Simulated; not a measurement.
The numbers below are computed, except where a source is named.
Species: Sg13+. Configuration: [Hg] 5f12 6p1 (not the ground configuration). Level of theory: scalar-relativistic Kohn-Sham, PBEsol, spin-polarised, spherical densities, finite nucleus; open shells are filled with parallel spins first (spin-orbit coupling, left out, can overturn this in heavy ions); Fermi nuclear charge, rms radius 5.97 fm (estimated from 0.836 A^(1/3) + 0.57 fm) (a radial shooting solver on a logarithmic mesh with Libxc functionals).

Normalised radial functions P(r) = r R(r), r in bohr:

```
   r/bohr * 6s down (the largest magnitude, 1.23, reaches the edge; | marks zero)
 0.001475                             |  *
 0.001703                             |   *
 0.001952                             |   *
 0.002254                             |   *
 0.002603                             |   *
 0.003006                             |   *
 0.003444                             |   *
 0.003977                             |   *
 0.004593                             |   *
 0.005305                             |   *
 0.006078                             |  *
 0.007019                             |  *
 0.008106                             | *
 0.009362                             |*
  0.01073                             |*
  0.01239                            *|
  0.01431                           * |
  0.01652                          *  |
  0.01893                         *   |
  0.02186                        *    |
  0.02525                       *     |
  0.02916                       *     |
   0.0334                        *    |
  0.03858                         *   |
  0.04455                           * |
  0.05145                             |*
  0.05895                             |  *
  0.06808                             |     *
  0.07862                             |       *
   0.0908                             |       *
    0.104                             |     *
   0.1201                             | *
   0.1387                          *  |
   0.1602                     *       |
   0.1836                  *          |
    0.212                  *          |
   0.2448                      *      |
   0.2828                             |*
    0.324                             |       *
   0.3741                             |             *
   0.4321                             |               *
    0.499                             |          *
   0.5717                             | *
   0.6603                   *         |
   0.7625         *                   |
   0.8806   *                         |
    1.009  *                          |
    1.165      *                      |
    1.346            *                |
    1.554                  *          |
     1.78                       *     |
    2.056                          *  |
    2.375                            *|
    2.743                             *
    3.142                             *
    3.629                             *
```

6s down: eigenvalue -296.22 eV, 5 radial nodes at r = 0.0116, 0.0497, 0.129, 0.280, 0.585 bohr, <r> = 1.01 bohr, 90 % of the charge inside 1.40 bohr.

Timing: the run behind this took 0.44 s on one thread (processor not recorded).
